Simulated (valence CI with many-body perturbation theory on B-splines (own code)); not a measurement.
E1 transitions of Rg80+

Level of theory: configuration interaction combined with many-body perturbation theory (CI+MBPT): three valence electrons over a frozen Dirac-Fock core [Ar] 3d10, radial functions for each j: 11 s, 11 p, 9 d, 7 f, 5 g, 2 h, 1 i, with the one-electron correlation potential Σ1, the two-electron term Σ2, the three-electron term Σ3, Breit, model QED; selected CI, second order for the rest (own B-spline code, finite nucleus).

The last digits are not significant, and no measured levels were compared; by estimate large intervals hold to a few tenths of a per cent, small ones and those within an open d or f shell to about a per cent. The start configuration was taken from a lighter ion of the sequence.

Lines 1 to 50 of 268 in falling wavelength, among levels below 2721.0 eV, chosen from the strongest by gf and those to the six lowest levels. Wavelengths and rates use the calculated energies. Electric multipoles are in the length gauge, E1 and E2 with the static RPA response of the core. Weak lines are less certain than strong ones. Lines between different terms over intervals too small for the method are left out, as are lines whose strength nearly cancels. The highest levels of a list are the least certain.

Levels are named by their leading jj configuration (3d3/2^4 stands for four electrons in 3d with j = 3/2), which in mixed levels can hold well under half, so a name can repeat and another be missing. Letters in brackets count levels of one name in rising energy.

```
λ vac (Å)                          Upper                       Lower   A (s⁻¹)  S (a.u.)
    69.56      (4p1/2 4p3/2 4d3/2) J=7/2  (4s 4p3/2 4d3/2) J=5/2 [b]  2.36e+10  3.13e-02
    68.28     (4s 4p1/2 4p3/2) J=3/2 [a]          (4s^2 4p3/2) J=3/2  8.07e+09  5.07e-03
    68.22         (4s 4p1/2 4d3/2) J=5/2          (4s^2 4d3/2) J=3/2  4.17e+10  3.92e-02
    65.81      (4p1/2 4p3/2 4d5/2) J=9/2  (4s 4p3/2 4d5/2) J=7/2 [b]  2.14e+10  3.01e-02
    64.26  (4p1/2 4p3/2 4d5/2) J=7/2 [b]  (4s 4p3/2 4d5/2) J=5/2 [b]  4.14e+10  4.33e-02
    64.15          (4p1/2^2 4d3/2) J=3/2  (4s 4p1/2 4d3/2) J=3/2 [b]  3.84e+10  2.00e-02
    64.12          (4p1/2 4p3/2^2) J=5/2          (4s 4p3/2^2) J=3/2  3.62e+10  2.82e-02
    63.72         (4s 4p1/2 4f5/2) J=7/2          (4s^2 4f5/2) J=5/2  6.26e+10  6.39e-02
    63.12         (4s 4p1/2 4d5/2) J=7/2          (4s^2 4d5/2) J=5/2  5.72e+10  5.67e-02
    62.73         (4s 4p1/2 4p3/2) J=5/2          (4s^2 4p3/2) J=3/2  5.16e+10  3.77e-02
    62.60         (4s 4p1/2 4f7/2) J=9/2          (4s^2 4f7/2) J=7/2  7.76e+10  9.40e-02
    62.51          (4p1/2^2 4d3/2) J=3/2      (4s 4p1/2 4d3/2) J=1/2  3.62e+10  1.75e-02
    61.75  (4p1/2 4p3/2 4d3/2) J=5/2 [a]  (4s 4p3/2 4d3/2) J=5/2 [a]  3.70e+10  2.58e-02
    61.42      (4p1/2 4p3/2 4d5/2) J=9/2  (4s 4p3/2 4d5/2) J=7/2 [a]  2.48e+10  2.83e-02
    61.31  (4p1/2 4p3/2 4d3/2) J=5/2 [a]  (4s 4p3/2 4d3/2) J=3/2 [a]  2.54e+10  1.73e-02
    61.27     (4s 4p1/2 4f7/2) J=7/2 [b]          (4s^2 4f7/2) J=7/2  5.91e+10  5.37e-02
    61.22  (4p1/2 4p3/2 4d3/2) J=5/2 [b]  (4s 4p3/2 4d3/2) J=5/2 [b]  2.63e+10  1.79e-02
    61.16     (4s 4p1/2 4f5/2) J=5/2 [b]          (4s^2 4f5/2) J=5/2  5.80e+10  3.93e-02
    60.96         (4s 4p1/2 4f5/2) J=3/2          (4s^2 4f5/2) J=5/2  7.27e+10  3.25e-02
    60.54         (4s 4p1/2 4d3/2) J=1/2          (4s^2 4d3/2) J=3/2  7.34e+10  1.61e-02
    60.42         (4s 4p1/2 4f7/2) J=5/2          (4s^2 4f7/2) J=7/2  7.33e+10  4.79e-02
    60.25      (4p1/2 4p3/2 4d3/2) J=7/2      (4s 4p3/2 4d3/2) J=7/2  4.72e+10  4.07e-02
    60.05     (4s 4p1/2 4d5/2) J=5/2 [b]          (4s^2 4d5/2) J=5/2  5.84e+10  3.75e-02
    60.02  (4p1/2 4p3/2 4d3/2) J=3/2 [a]  (4s 4p3/2 4d3/2) J=3/2 [a]  4.25e+10  1.82e-02
    59.84          (4p1/2^2 4p3/2) J=3/2  (4s 4p1/2 4p3/2) J=3/2 [b]  5.55e+10  2.35e-02
    59.75  (4p1/2 4p3/2 4d5/2) J=5/2 [a]  (4s 4p3/2 4d5/2) J=3/2 [a]  5.16e+10  3.26e-02
    59.60             (4s 4p1/2^2) J=1/2          (4s^2 4p1/2) J=1/2  1.20e+11  2.50e-02
    59.34         (4s 4p1/2 4d5/2) J=3/2          (4s^2 4d5/2) J=5/2  7.54e+10  3.11e-02
    59.18          (4p1/2^2 4d5/2) J=5/2      (4s 4p1/2 4d5/2) J=3/2  5.74e+10  3.52e-02
    59.08     (4s 4p1/2 4d3/2) J=3/2 [b]          (4s^2 4d3/2) J=3/2  5.20e+10  2.12e-02
    58.56          (4p1/2^2 4f5/2) J=5/2      (4s 4p1/2 4f5/2) J=3/2  7.23e+10  4.30e-02
    58.49          (4p1/2^2 4d5/2) J=5/2  (4s 4p1/2 4d5/2) J=5/2 [b]  7.28e+10  4.31e-02
    58.47  (4p1/2 4p3/2 4d5/2) J=5/2 [b]  (4s 4p3/2 4d5/2) J=7/2 [b]  4.04e+10  2.39e-02
    58.38          (4p1/2^2 4f5/2) J=5/2  (4s 4p1/2 4f5/2) J=5/2 [b]  8.49e+10  5.00e-02
    58.23          (4p1/2 4p3/2^2) J=1/2          (4s 4p3/2^2) J=1/2  1.16e+11  2.27e-02
    58.21  (4p1/2 4p3/2 4d5/2) J=7/2 [b]  (4s 4p3/2 4d5/2) J=7/2 [b]  1.95e+10  1.52e-02
    58.01          (4p1/2^2 4f7/2) J=7/2      (4s 4p1/2 4f7/2) J=5/2  1.03e+11  7.90e-02
    57.26      (4p1/2 4p3/2 4d5/2) J=3/2  (4s 4p3/2 4d5/2) J=5/2 [a]  1.05e+11  3.89e-02
    57.25          (4p1/2^2 4f7/2) J=7/2  (4s 4p1/2 4f7/2) J=7/2 [b]  9.95e+10  7.37e-02
    57.15     (4s 4p1/2 4p3/2) J=3/2 [b]          (4s^2 4p3/2) J=3/2  7.89e+10  2.91e-02
    56.68  (4p1/2 4p3/2 4d5/2) J=5/2 [a]  (4s 4p3/2 4d5/2) J=5/2 [a]  6.11e+10  3.30e-02
    56.33         (4s 4p1/2 4p3/2) J=1/2          (4s^2 4p3/2) J=3/2  8.52e+10  1.50e-02
    56.22          (4p1/2^2 4f5/2) J=5/2      (4s 4p1/2 4f5/2) J=7/2  1.53e+11  8.07e-02
    56.13          (4p1/2^2 4f7/2) J=7/2      (4s 4p1/2 4f7/2) J=9/2  1.46e+11  1.02e-01
    56.00          (4p1/2^2 4d3/2) J=3/2      (4s 4p1/2 4d3/2) J=5/2  1.64e+11  5.70e-02
    55.84          (4p1/2^2 4d5/2) J=5/2      (4s 4p1/2 4d5/2) J=7/2  1.49e+11  7.68e-02
    55.21  (4p1/2 4p3/2 4d5/2) J=7/2 [a]      (4s 4p3/2 4d5/2) J=9/2  1.19e+11  7.89e-02
    55.05          (4p1/2 4p3/2^2) J=3/2          (4s 4p3/2^2) J=5/2  1.28e+11  4.20e-02
    54.97  (4p1/2 4p3/2 4d5/2) J=5/2 [b]  (4s 4p3/2 4d5/2) J=7/2 [a]  7.33e+10  3.61e-02
    54.74          (4p1/2^2 4p3/2) J=3/2      (4s 4p1/2 4p3/2) J=5/2  1.71e+11  5.54e-02
```

Time and hardware: the calculation behind this took 2 min (wall time) on one thread of Arm Neoverse V1. The host was shared with other jobs, which can slow a run.
